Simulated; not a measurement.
**Molecular dynamics of C$_{2}$H$_{2}$SSi**

Input:

```yaml
crystal:
  periodic: [false, false, false]
  atoms:
    - { symbol: C, position_ang: [-0.294066, 0.284444, -0.543524] }
    - { symbol: C, position_ang: [0.192816, -1.016707, -0.560433] }
    - { symbol: S, position_ang: [-0.187574, -0.627807, 1.286616] }
    - { symbol: Si, position_ang: [-1.276689, 1.264916, 0.665379] }
    - { symbol: H, position_ang: [1.238687, -1.329113, -0.769359] }
    - { symbol: H, position_ang: [0.326816, 1.424257, -0.078679] }
basis:
  gaussian: { orbitals: STO-3G }
hamiltonian:
  xc: pbe
md:
  timestep: 0.5
  n_steps: 200
  ensemble: nve
  temperature: 300.0
  initial_velocities: maxwell_boltzmann
  seed: 7551
```

Run as:

```bash
$ dft run input.yaml --threads 1 --pin off --max-ram 2048MiB --backend cpu --events-out ev --progress --plain --runs-dir out
```

It starts at the highest image of a converged band. Of that band: Neighbouring images differ by up to 2.2 eV, so the band resolves the path poorly. A vibrational analysis at the climbing image gives one clearly imaginary mode, 1256i cm⁻¹: a first-order saddle point.

Output, in part (one step line in 7, the closing report, with atoms numbered from 0):

```
md step     0: t =     0.00 fs  T =   300.0 K  F+E_penalty+E_count = -20564.52606961 eV  E_kin = 0.155112 eV  conserved = -20564.37095761 eV  (25 SCF iters)
md step     7: t =     3.50 fs  T =   210.5 K  F+E_penalty+E_count = -20564.47915250 eV  E_kin = 0.108818 eV  conserved = -20564.37033481 eV  (30 SCF iters)
md step    14: t =     7.00 fs  T =   228.8 K  F+E_penalty+E_count = -20564.48846615 eV  E_kin = 0.118299 eV  conserved = -20564.37016748 eV  (30 SCF iters)
md step    21: t =    10.50 fs  T =   664.6 K  F+E_penalty+E_count = -20564.71422118 eV  E_kin = 0.343626 eV  conserved = -20564.37059505 eV  (29 SCF iters)
md step    28: t =    14.00 fs  T =  1474.0 K  F+E_penalty+E_count = -20565.13312556 eV  E_kin = 0.762113 eV  conserved = -20564.37101212 eV  (29 SCF iters)
md step    35: t =    17.50 fs  T =  1912.8 K  F+E_penalty+E_count = -20565.36019538 eV  E_kin = 0.988981 eV  conserved = -20564.37121431 eV  (30 SCF iters)
md step    42: t =    21.00 fs  T =  1780.3 K  F+E_penalty+E_count = -20565.29195543 eV  E_kin = 0.920503 eV  conserved = -20564.37145287 eV  (30 SCF iters)
md step    49: t =    24.50 fs  T =  1430.0 K  F+E_penalty+E_count = -20565.10933085 eV  E_kin = 0.739356 eV  conserved = -20564.36997441 eV  (31 SCF iters)
md step    56: t =    28.00 fs  T =  1906.2 K  F+E_penalty+E_count = -20565.35614604 eV  E_kin = 0.985604 eV  conserved = -20564.37054181 eV  (31 SCF iters)
md step    63: t =    31.50 fs  T =  2796.9 K  F+E_penalty+E_count = -20565.81789497 eV  E_kin = 1.446084 eV  conserved = -20564.37181138 eV  (30 SCF iters)
md step    70: t =    35.00 fs  T =  3249.1 K  F+E_penalty+E_count = -20566.05081183 eV  E_kin = 1.679896 eV  conserved = -20564.37091609 eV  (30 SCF iters)
md step    77: t =    38.50 fs  T =  3915.2 K  F+E_penalty+E_count = -20566.39572044 eV  E_kin = 2.024297 eV  conserved = -20564.37142333 eV  (29 SCF iters)
md step    84: t =    42.00 fs  T =  4710.1 K  F+E_penalty+E_count = -20566.80623580 eV  E_kin = 2.435333 eV  conserved = -20564.37090322 eV  (29 SCF iters)
md step    91: t =    45.50 fs  T =  5779.1 K  F+E_penalty+E_count = -20567.35974317 eV  E_kin = 2.988004 eV  conserved = -20564.37173932 eV  (28 SCF iters)
md step    98: t =    49.00 fs  T =  6096.5 K  F+E_penalty+E_count = -20567.52416343 eV  E_kin = 3.152139 eV  conserved = -20564.37202445 eV  (28 SCF iters)
md step   105: t =    52.50 fs  T =  5924.1 K  F+E_penalty+E_count = -20567.43528752 eV  E_kin = 3.063007 eV  conserved = -20564.37228039 eV  (29 SCF iters)
md step   112: t =    56.00 fs  T =  4910.7 K  F+E_penalty+E_count = -20566.91118522 eV  E_kin = 2.539048 eV  conserved = -20564.37213771 eV  (28 SCF iters)
md step   119: t =    59.50 fs  T =  2654.4 K  F+E_penalty+E_count = -20565.74335084 eV  E_kin = 1.372431 eV  conserved = -20564.37091942 eV  (29 SCF iters)
md step   126: t =    63.00 fs  T =  1135.6 K  F+E_penalty+E_count = -20564.95677846 eV  E_kin = 0.587139 eV  conserved = -20564.36963956 eV  (30 SCF iters)
md step   133: t =    66.50 fs  T =  1967.6 K  F+E_penalty+E_count = -20565.38748988 eV  E_kin = 1.017308 eV  conserved = -20564.37018161 eV  (29 SCF iters)
md step   140: t =    70.00 fs  T =  3988.0 K  F+E_penalty+E_count = -20566.43428460 eV  E_kin = 2.061944 eV  conserved = -20564.37234091 eV  (29 SCF iters)
md step   147: t =    73.50 fs  T =  5130.3 K  F+E_penalty+E_count = -20567.02491898 eV  E_kin = 2.652589 eV  conserved = -20564.37233017 eV  (29 SCF iters)
md step   154: t =    77.00 fs  T =  5470.6 K  F+E_penalty+E_count = -20567.20046245 eV  E_kin = 2.828509 eV  conserved = -20564.37195344 eV  (29 SCF iters)
md step   161: t =    80.50 fs  T =  4979.4 K  F+E_penalty+E_count = -20566.94583447 eV  E_kin = 2.574546 eV  conserved = -20564.37128836 eV  (29 SCF iters)
md step   168: t =    84.00 fs  T =  4161.7 K  F+E_penalty+E_count = -20566.52304289 eV  E_kin = 2.151785 eV  conserved = -20564.37125763 eV  (30 SCF iters)
md step   175: t =    87.50 fs  T =  3530.7 K  F+E_penalty+E_count = -20566.19616763 eV  E_kin = 1.825535 eV  conserved = -20564.37063298 eV  (44 SCF iters)
md step   182: t =    91.00 fs  T =  3386.6 K  F+E_penalty+E_count = -20566.12307542 eV  E_kin = 1.751027 eV  conserved = -20564.37204827 eV  (30 SCF iters)
md step   189: t =    94.50 fs  T =  2584.8 K  F+E_penalty+E_count = -20565.70772873 eV  E_kin = 1.336454 eV  conserved = -20564.37127514 eV  (29 SCF iters)
md step   196: t =    98.00 fs  T =  2109.2 K  F+E_penalty+E_count = -20565.46108805 eV  E_kin = 1.090529 eV  conserved = -20564.37055885 eV  (30 SCF iters)
md step   200: t =   100.00 fs  T =  2347.3 K  F+E_penalty+E_count = -20565.58452769 eV  E_kin = 1.213638 eV  conserved = -20564.37088973 eV  (47 SCF iters)
Total energy: -20565.58454559 eV, -755.7712921967 hartree
Atom 0 at     0.006736     0.496577    -0.527040 Å, force    -1.209970    -1.036766    -5.992058 eV/Å
Atom 1 at     0.052579    -1.007214    -0.265410 Å, force     1.551551     5.901437    -0.013472 eV/Å
Atom 2 at    -0.180123    -0.691259     1.348581 Å, force    -1.987583    -3.034583     6.635009 eV/Å
Atom 3 at    -1.326167     1.284458     0.510482 Å, force     2.027737    -1.895385    -0.147203 eV/Å
Atom 4 at     0.686062    -1.856911    -0.600075 Å, force    -0.690461    -0.053988    -0.710128 eV/Å
Atom 5 at     0.107766     0.784870    -1.614852 Å, force     0.308726     0.119286     0.227853 eV/Å
Dipole moment:    -0.140283     0.001507     0.033571 e Å
```

All steps were run. The conserved energy stayed within 0.32 meV per atom of its start (net change 0.011 meV per atom), so the integration is sound. The system heated up, since it started high on the potential surface and ran downhill. A run of 0.1 ps of so small a system gives no equilibrium averages. The orbitals stay closed-shell, which can raise the energy where a bond breaks towards radicals; this wasn't checked here. Limits of this set-up: minimal basis.

The step under study would form C1–H6 and break Si4–H6. These pairs go: C1–H6 1.38 → 1.13 Å, Si4–H6 1.77 → 2.61 Å. In the last frame they stand as after the step (other bonds may differ from the relaxed reactants and products). It ends as one piece, C2H2SSi. Pairs count as bonded within 1.25 times the sum of covalent radii (0.12 Å more for H–H).

Last frame:

```xyz
6
Properties=species:S:1:pos:R:3
C 0.007 0.497 -0.527
C 0.053 -1.007 -0.265
S -0.180 -0.691 1.349
Si -1.326 1.284 0.510
H 0.686 -1.857 -0.600
H 0.108 0.785 -1.615
```

Time of the run: 4.5 min on 1 thread of Intel(R) Xeon(R) Platinum 8259CL CPU @ 2.50GHz (Skylake/Cascade Lake) (shared host), peak memory 0.1 GiB.
